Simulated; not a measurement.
Input (CAM-B3LYP/def2-TZVPD):

Input:
```yaml
crystal:
  periodic: [false, false, false]
  atoms:
    - {symbol: Ge, position_ang: [-0.03721180, -0.02889938, 0.04351194]}
    - {symbol: O, position_ang: [1.23717138, 0.29495245, -1.01494530]}
    - {symbol: O, position_ang: [-1.33526647, -0.13651414, 0.97754030]}
    - {symbol: H, position_ang: [1.97553829, -0.34272630, -1.09314226]}
basis:
  gaussian:
    orbitals: def2-TZVPD
hamiltonian:
  xc: {name: CAM-B3LYP}
total_charge: 1
output: {forces: true}
```

End of the output:

```
mean field: 0.62 GiB planned
mean field evaluation 1: about -60597.5019 eV, gradient 1.2e2 eV
mean field evaluation 2: about -60495.2516 eV, gradient 2.2e2 eV
mean field evaluation 4: about -60621.2742 eV, gradient 2.1e1 eV
mean field evaluation 8: about -60621.9731 eV, gradient 2.6e-1 eV
mean field evaluation 16: about -60622.1535 eV, gradient 5.4e-4 eV
mean field -60622.15354407 eV, -2227.8230515729 hartree, gradient 3.5e-5 eV, S^2 0.000000; 0 other end points of the search recorded, 0 dependent functions left out
the calculation of the forces begins
reference -60622.15365225 eV, -2227.8230555488 hartree; 24, 24 occupied and 119, 119 virtual orbitals, 833 factors
Total energy: -60622.15365225 eV, -2227.8230555488 hartree
Atom 0 at    -0.037212    -0.028899     0.043512 Å, force    -0.161878     0.122924     0.028087 eV/Å
Atom 1 at     1.237171     0.294952    -1.014945 Å, force    -0.363295    -0.196992     0.369599 eV/Å
Atom 2 at    -1.335266    -0.136514     0.977540 Å, force     0.545916     0.020516    -0.376779 eV/Å
Atom 3 at     1.975538    -0.342726    -1.093142 Å, force    -0.020744     0.053552    -0.020907 eV/Å
Dipole moment:     0.774064    -0.217591    -0.374314 e Å
```
